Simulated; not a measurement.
All-electron atom: Pa77+ in [Ne] 3s2 3p2 (the NIST ground configuration). Method: scalar-relativistic Kohn-Sham, BLYP, spin-polarised, spherical densities, finite nucleus; open shells are filled with parallel spins first (spin-orbit coupling, left out, can overturn this in heavy ions); Fermi nuclear charge, rms radius 5.6995 fm; computed with a radial shooting solver on a logarithmic mesh with Libxc functionals.

Radial electron density D(r) = 4 pi r^2 rho(r):

| r (bohr) | D(r) (e/bohr) | spin D(r) |
|---|---|---|
| 0.0006843 | 12.44 | -0.000259 |
| 0.0007593 | 14.36 | -0.000225 |
| 0.0008425 | 16.53 | -0.000156 |
| 0.0009424 | 19.21 | -0.0000225 |
| 0.001046 | 22.03 | 0.000184 |
| 0.00116 | 25.22 | 0.000504 |
| 0.001298 | 29.08 | 0.00104 |
| 0.00144 | 33.11 | 0.00178 |
| 0.001598 | 37.58 | 0.00286 |
| 0.001787 | 42.91 | 0.00457 |
| 0.001983 | 48.34 | 0.00686 |
| 0.002218 | 54.73 | 0.0104 |
| 0.002461 | 61.12 | 0.0151 |
| 0.002731 | 67.91 | 0.0217 |
| 0.003055 | 75.61 | 0.0317 |
| 0.003389 | 83.01 | 0.0448 |
| 0.003761 | 90.51 | 0.0628 |
| 0.004207 | 98.52 | 0.0897 |
| 0.004668 | 105.7 | 0.124 |
| 0.005179 | 112.3 | 0.171 |
| 0.005793 | 118.7 | 0.240 |
| 0.006428 | 123.4 | 0.326 |
| 0.007132 | 126.9 | 0.439 |
| 0.007978 | 129.0 | 0.602 |
| 0.008852 | 129.3 | 0.800 |
| 0.009822 | 128.0 | 1.05 |
| 0.01099 | 124.9 | 1.40 |
| 0.01219 | 120.8 | 1.80 |
| 0.01353 | 116.2 | 2.28 |
| 0.01513 | 111.4 | 2.90 |
| 0.01679 | 108.1 | 3.55 |
| 0.01878 | 106.6 | 4.33 |
| 0.02083 | 108.0 | 5.06 |
| 0.02312 | 112.3 | 5.77 |
| 0.02586 | 120.3 | 6.39 |
| 0.02869 | 129.7 | 6.74 |
| 0.03184 | 139.8 | 6.76 |
| 0.03561 | 149.2 | 6.32 |
| 0.03951 | 154.1 | 5.44 |
| 0.04384 | 153.6 | 4.17 |
| 0.04904 | 145.8 | 2.53 |
| 0.05441 | 132.0 | 1.09 |
| 0.06038 | 113.6 | 0.136 |
| 0.06753 | 91.63 | 0.143 |
| 0.07494 | 72.71 | 1.45 |
| 0.08315 | 57.91 | 4.08 |
| 0.093 | 48.01 | 8.04 |
| 0.1032 | 43.83 | 12.0 |
| 0.1145 | 42.40 | 15.4 |
| 0.1281 | 40.94 | 17.4 |
| 0.1421 | 37.56 | 17.2 |
| 0.159 | 31.06 | 14.9 |
| 0.1764 | 23.29 | 11.5 |
| 0.1957 | 15.47 | 7.84 |
| 0.2189 | 8.587 | 4.48 |
| 0.2429 | 4.278 | 2.30 |
| 0.2695 | 1.821 | 1.01 |
| 0.3015 | 0.5996 | 0.345 |
| 0.3345 | 0.1760 | 0.105 |
| 0.3712 | 0.04217 | 0.0260 |
| 0.4151 | 0.007077 | 0.00455 |
| 0.4606 | 0.001044 | 0.000699 |

D(r) has 2 maxima, at r = 0.00857, 0.0415 bohr, and minima at 0.0188 bohr, inside which lie 1.93 electrons.

Time and hardware: the run behind this needed 0.1 s (wall time) on one thread (processor not recorded).
